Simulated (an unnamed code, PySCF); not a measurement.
BP86/def2-SVP against CCSD(T) for [BH2O2]+. Each level is taken at its own relaxed geometries (PySCF for BP86/def2-SVP; the unnamed code for the rest; where no basis is named, def2-TZVP; correlated levels with the program's default frozen cores; DFT functionals carry a dispersion term only where D3 is named; B3LYP without a tag has the VWN-RPA local term).

The structure compared is the lowest at CCSD(T) among those that both levels reach and that pass the checks made (modes over 15 cm⁻¹, clear bonding, no singlet with degenerate open orbitals and, where defined, T1 under 0.022 for singlets or 0.03 for open shells and <S²> within 0.1 of the pure value). Its geometry at CCSD(T):

```xyz
5

O      1.0477     0.1313    -0.7208
B     -0.0276    -0.0746    -0.0870
O     -1.1430    -0.3893     0.4199
H      1.9683     0.1681    -0.4118
H     -1.8453     0.1646     0.7997
```
Charge +1, spin multiplicity 1.

| quantity | BP86/def2-SVP | B3LYP/6-31G* | r2SCANh | CAM-B3LYP | MP2/6-31G* | MP2 | CCSD(T) | BP86/def2-SVP − CCSD(T) |
|---|---|---|---|---|---|---|---|---|
| mean O–B bond of the singlet (Å) | 1.265 | 1.261 | 1.256 | 1.252 | 1.267 | 1.265 | 1.265 | 0.000 |
| mean O–H bond of the singlet (Å) | 0.980 | 0.974 | 0.967 | 0.969 | 0.978 | 0.973 | 0.972 | +0.009 |
| highest mode of the singlet (cm⁻¹) | 3706 | 3751 | 3814 | 3792 | 3749 | 3763 | 3774 | -67 |
| harmonic zero-point energy of the singlet (kcal/mol) | 18.09 | 18.66 | 18.93 | 18.74 | 18.70 | 18.74 | 18.82 | -0.73 |

Singlets are restricted at BP86/def2-SVP, MP2/6-31G*, MP2, CCSD(T). Singlets are unrestricted at B3LYP/6-31G*, r2SCANh, CAM-B3LYP. CCSD(T) started from a stationary point reached with r2SCANh/def2-TZVP; MP2 started from a stationary point reached with r2SCANh/def2-TZVP. Only some starts were tried; other isomers or loose complexes may lie lower. Multiplicity 3 is left out (unconverged or unlike at the two levels, or too high above the lowest end found). Modes are matched by rank, not by symmetry. 

CCSD(T) is a level with limits of its own, so these are differences from it and not errors. Differences are taken before rounding.
Bonds are judged by distance (1.2 times the sum of covalent radii, 1.32 for bridging hydrogen, 1.5 where pieces are held stiffly; atoms across a flat four-ring of two O, N, S or halogen bridges, and doubly bridged s-block atoms, are not joined).
